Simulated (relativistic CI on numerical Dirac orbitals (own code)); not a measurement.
# Line list: Electric-dipole lines, Db⁶⁷⁺

Calculated at this level of theory: Dirac-Coulomb-Breit CI, KLI orbitals optimised for each configuration, model QED (radiative potential, 1s self-energy scaled to tabulated hydrogen-like ionisation energies), unscaled Slater integrals (own radial code, finite nucleus).

Configurations in the expansion (outside the closed core [Ar] 3d10): 4s²4p⁶4d², 4s²4p⁶4d4f, 4s²4p⁵4d³, 4s²4p⁵4d²4f, 4s4p⁶4d³, 4s4p⁶4d²4f, 4s²4p⁶4f5s, 4s²4p⁶4d5s, 4s²4p⁶4d5p, 4s²4p⁶4d5d, 4s²4p⁵4d²5s, 4s²4p⁶4d5f, 4s²4p⁶4d5g, 4s²4p⁶5s5p, 4s4p⁶4d²5s, 4s²4p⁶4d6s, 4s²4p⁶4d6d, 4s²4p⁶4d6g, 4s²4p⁶4f², 4s²4p⁵4f³, 4s4p⁶4f³, 4p⁶4d⁴, 4p⁵4d⁵, 4p⁵4d⁴4f, 4s²4p⁶4f5p, 4s²4p⁵4f²5p, 4s4p⁶4f²5p, 4s²4p⁶5s², 4s²4p⁵4f5s², 4s4p⁶4f5s², 4s²4p⁶5p², 4s²4p⁵4f5p², 4s4p⁶4f5p², 4p⁶4d³5s, 4p⁵4d⁴5s, 4p⁵4d³4f5s, 4s4p⁶4d5s², 4s4p⁵4d4f5s², 4p⁶4d4f5s². Double excitations out of closed p, d and f shells are left out; levels of such configurations are missing from the list, as are those of other unlisted configurations, and high levels can miss mixing partners. These lack a partner that the ground configuration has and come out too high: 4s²4p⁵4d²5s, 4s4p⁶4d²5s.

```tsv
λ vac (nm)	Lower	Upper	A (s⁻¹)	gf	Branching (%)
1.2989	4s²4p⁶4d² ³F2 [1]	4s²4p⁵4d³ ³D°1 [318]	3.19e+13	2.42e+00	70.3
1.3203	4s²4p⁶4d² ³P0 [2]	4s²4p⁵4d³ ³D°1 [318]	1.34e+13	1.05e+00	29.5
1.3415	4s²4p⁶4d² ³F2 [1]	4s²4p⁵4d³ ³F°2 [308]	1.92e+13	2.59e+00	99.9
2.5421	4s²4p⁶4d² ³F2 [1]	4s²4p⁶4d4f ¹F°3 [40]	4.16e+12	2.82e+00	97.5
2.5586	4s²4p⁶4d² ³F2 [1]	4s²4p⁶4d4f ³G°3 [39]	4.21e+12	2.89e+00	97.4
2.5904	4s²4p⁶4d² ³F3 [3]	4s²4p⁶4d4f ³F°3 [80]	3.76e+12	2.65e+00	53.8
2.5960	4s²4p⁶4d² ³F3 [3]	4s²4p⁶4d4f ³G°4 [79]	3.49e+12	3.17e+00	52.1
2.5982	4s²4p⁶4d² ³P0 [2]	4s²4p⁶4d4f ³D°1 [43]	6.00e+12	1.82e+00	86.9
2.6063	4s²4p⁶4d² ³P2 [4]	4s²4p⁶4d4f ³D°2 [82]	4.50e+12	2.29e+00	67.6
2.6066	4s²4p⁶4d² ³P1 [5]	4s²4p⁶4d4f ³P°1 [84]	4.85e+12	1.48e+00	76.8
2.6263	4s²4p⁶4d² ³P2 [4]	4s²4p⁶4d4f ³F°3 [80]	3.13e+12	2.26e+00	44.8
2.6476	4s²4p⁶4d² ¹G4 [6]	4s²4p⁶4d4f ³G°4 [79]	3.21e+12	3.03e+00	47.9
2.6511	4s²4p⁶4d² ¹G4 [6]	4s²4p⁶4d4f ¹H°5 [78]	4.71e+12	5.45e+00	99.7
2.6625	4s²4p⁶4d² ³F2 [1]	4s²4p⁶4d4f ³F°2 [37]	4.89e+12	2.60e+00	99.9
2.6736	4s²4p⁶4d4f ³H°5 [41]	4s²4p⁶4f² ³H6 [316]	3.71e+12	5.17e+00	94.4
2.6842	4s²4p⁵4d³ ¹H°5 [28]	4s²4p⁵4d²4f ³H6 [215]	3.35e+12	4.70e+00	91.8
2.6864	4s²4p⁵4d³ ³H°6 [21]	4s²4p⁵4d²4f ³I7 [197]	2.81e+12	4.57e+00	98.9
2.6887	4s²4p⁵4d³ ³F°3 [13]	4s²4p⁵4d²4f ³G4 [122]	3.40e+12	3.31e+00	97.8
2.6921	4s²4p⁵4d³ ³D°2 [10]	4s²4p⁵4d²4f ³F3 [116]	2.76e+12	2.10e+00	90.9
2.7011	4s²4p⁵4d³ ³G°5 [19]	4s²4p⁵4d²4f ³I6 [192]	2.74e+12	3.90e+00	82.6
2.7792	4s²4p⁶4d² ³F4 [7]	4s²4p⁵4d³ ³D°3 [100]	3.98e+12	3.23e+00	75.8
2.7913	4s²4p⁶4d² ³F3 [3]	4s²4p⁵4d³ ³D°2 [75]	3.24e+12	1.89e+00	72.8
2.7914	4s²4p⁶4d² ¹G4 [6]	4s²4p⁵4d³ ¹F°3 [77]	4.17e+12	3.41e+00	91.5
2.8210	4s²4p⁶4d² ³F4 [7]	4s²4p⁵4d³ ³F°4 [98]	4.81e+12	5.17e+00	99.8
2.8332	4s²4p⁶4d² ³F2 [1]	4s²4p⁵4d³ ³D°1 [35]	3.32e+12	1.20e+00	89.0
2.8377	4s²4p⁶4d4f ³H°4 [36]	4s²4p⁵4d²4f ³I5 [225]	3.69e+12	4.90e+00	96.6
2.8833	4s²4p⁶4d² ¹G4 [6]	4s²4p⁵4d³ ³F°4 [74]	2.20e+12	2.46e+00	74.7
2.8867	4s²4p⁶4d² ³F3 [3]	4s²4p⁵4d³ ³F°3 [67]	1.58e+12	1.38e+00	79.1
2.9004	4s²4p⁶4d² ¹D2 [8]	4s²4p⁵4d³ ³P°2 [96]	3.34e+12	2.11e+00	99.9
3.0060	4s²4p⁶4d² ³F4 [7]	4s²4p⁵4d³ ³G°5 [93]	2.27e+12	3.38e+00	100.0
```

Terms are leading LS components. Brackets give the number of a level in order of energy, since labels repeat. The list gives strong lines, with weight on those to low levels, without lines whose two gauges differ by over a factor of 2.5, among the lowest 400 of 7480 levels, so that lines to higher ones, which can be the strongest, are missing. Levels whose partners in the same complex of configurations lie outside the list can be far off, and so can their lines. Rates are taken at the computed energies, electric ones in the length gauge.

At this charge energies of transitions that change n are usually good to better than 1 %, and those within a shell (Δn = 0) to a few per cent.

LS names give the leading component of a level, which can be under half, so a name can repeat, a term be missing and a line seem to break the LS rules.

Time and hardware: the run behind this took 15 s of wall time on one thread of AMD EPYC 7R43 (Zen 3). The host was shared, so the time is rough.
